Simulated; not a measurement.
U65+, configuration [Ar] 3d9.

Calculated with a radial shooting solver on a logarithmic mesh with Libxc functionals: scalar-relativistic Kohn-Sham, SCAN, spin-polarised, spherical densities, finite nucleus; open shells are filled with parallel spins first (spin-orbit coupling, left out, can overturn this in heavy ions); meta-GGA in the generalised Kohn-Sham scheme; Fermi nuclear charge, rms radius 5.8571 fm.

Energy parts (eV):
| part | energy |
|---|---|
| total | -654385.23 |
| kinetic | 784188.00 |
| electron-nucleus | -1523669.47 |
| Hartree | 93490.68 |
| exchange-correlation | -8394.44 |

Orbitals (lengths in bohr, moments of r in powers of bohr; <r^-3> diverges for s and p1/2):
| orbital | occ. | eigenvalue (eV) | <r^-3> |
|---|---|---|---|
| 1s up | 1 | -120377.7 | - |
| 1s down | 1 | -120377.5 | - |
| 2s up | 1 | -25971.15 | - |
| 2s down | 1 | -25966.38 | - |
| 2p up | 3 | -22308.31 | 47860 |
| 2p down | 3 | -22303.76 | 47880 |
| 3s up | 1 | -9466.195 | - |
| 3s down | 1 | -9457.427 | - |
| 3p up | 3 | -8427.287 | 12370 |
| 3p down | 3 | -8418.907 | 12360 |
| 3d up | 5 | -7579.797 | 1389 |
| 3d down | 4 | -7570.269 | 1388 |

The highest occupied level is 3d down at -7570.3 eV. For comparison, the ionisation energy in NIST's Atomic Spectra Database is 7550 eV (theoretical). In exact Kohn-Sham theory the highest level is minus the ionisation energy; the functional's error, spin-orbit coupling or QED terms that a run lacks, the filling of open shells and the uncertainty of a tabulated value can all part the two. Spin moment in Bohr magnetons: 1. The electron density at the nucleus is 6.709e+06 e/bohr^3 (large components only). The density falls to 0.001 e/bohr^3 at r = 0.51 bohr. The spin density at the nucleus is -14.3 e/bohr^3 (1s -15.9, 2s -112.0, 3s 113.6).

Time and hardware: the run behind this needed 0.17 s (wall time) on one thread (processor not recorded).
